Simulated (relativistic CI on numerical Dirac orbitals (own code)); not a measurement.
## Ra⁶⁴⁺: sensitivity of the levels to the model

Base calculation: Dirac-Coulomb-Breit CI, separate exchange-only KLI orbitals for each configuration, a model potential for QED, unscaled Slater integrals.

Configuration list (outside the closed core [Ne]): 3s2 3p6 3d6, 3s2 3p5 3d7, 3s2 3p4 3d8, 3s 3p6 3d7, 3p6 3d8, 3s 3p5 3d8, 3s2 3p6 3d5 4s, 3s2 3p6 3d5 4p, 3s2 3p4 3d7 4s, 3s2 3p6 3d5 4d, 3s2 3p5 3d6 4s, 3s2 3p6 3d5 4f, 3s2 3p6 3d4 4s2, 3s 3p6 3d6 4s, 3p6 3d7 4s, 3s2 3p6 3d5 5s. Levels of other configurations are missing.

Variants: (1) P86 correlation estimate; (2) QED terms removed; (3) one mean potential for all configurations. Shifts of the energy above 3s2 3p6 3d6 3F_4, in eV, for the lowest level and the first level of each name with at least 55 % of one term (blank where a level changes its place among those of its configuration and J or its character, or is not in the variant):

```
            Level     Base    Δ(1)    Δ(2)    Δ(3)
 3s2 3p6 3d6 3F_4    0.000   0.000   0.000   0.000
 3s2 3p6 3d6 3P_0   35.600  +0.001  -0.001  -0.004
 3s2 3p6 3d6 3H_6  161.189  -0.001  -0.381  +0.027
 3s2 3p6 3d6 3G_5  161.635  -0.001  -0.380  +0.026
 3s2 3p6 3d6 3P_1  193.064   0.000  -0.377  +0.019
 3s2 3p6 3d6 3F_3  193.911   0.000  -0.375  +0.020
 3s2 3p6 3d6 5D_2  309.253   0.000  -0.759  +0.052
 3s2 3p6 3d6 5D_0  312.527   0.000  -0.757  +0.052
 3s2 3p6 3d6 3H_5  321.003  -0.001  -0.760  +0.053
 3s2 3p6 3d6 1I_6  324.410  -0.001  -0.760  +0.053
 3s2 3p6 3d6 1S_0  403.556  +0.001  -0.747  +0.038
3s2 3p5 3d7 5G°_6  560.166  +0.390  +1.399  -0.197
3s2 3p5 3d7 3P°_0  574.437  +0.390  +1.408  -0.197
3s2 3p5 3d7 3F°_4  594.121  +0.390  +1.398  -0.197
```

At this charge energies of transitions that change n are usually good to better than 1 %, and those within a shell (Δn = 0) to a few per cent.

Ionisation energy from the two ground configurations alone: base 7221.97 eV; P86 correlation estimate 7224.14 eV. The NIST ASD value (theoretical) is 7222 eV.

LS names give the leading component of a level, which can be under half, so a name can repeat, a term be missing and a line seem to break the LS rules.

Time and hardware: 4 timed runs behind this needed 1.6 to 2.3 s of wall time each, on one thread (processor not recorded).
